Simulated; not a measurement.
Basis-set extrapolation for CH5FO2Si (`O[SiH2]OCF`) (PBE0-D4/def2-TZVP geometry, frozen core, the Gaussian-basis code of the program). Multiplicity 1, RHF reference.

```tsv
	def2-TZVPP	def2-QZVPP
HF	-579.111450	-579.134653
MP2 correlation	-1.014085	-1.098306
CCSD(T) correlation	-1.076543	not run
```

Energies in hartree. Use E(X) = E(∞) + A·exp(−7.88·√X) for Hartree–Fock and E(X) = E(∞) + B·X^(−2.97) for correlation, with X = 3 and 4, and add CCSD(T) minus MP2 of the smaller set to the MP2 limit.

**Question.** What is the CCSD(T) energy at the basis-set limit?

**Answer.** HF limit: -579.134653 + (-0.023203) × 0.13774 = -579.13785. MP2 limit: -1.098306 + (-0.084221) × 0.74074 = -1.16069. Higher-order term: -1.076543 − (-1.014085) = -0.06246. Total: -580.36100 hartree, 108.6 kcal/mol below CCSD(T)/def2-TZVPP.

Wall times of runs on this molecule (10 atoms): PBE0-D4/def2-TZVPP single point, 3.9 s; CCSD(T)/def2-TZVPP single point, 3.5 min. They ran on 4 threads of Arm Neoverse N1. The hosts were shared, so the times are rough. The program was a development build.
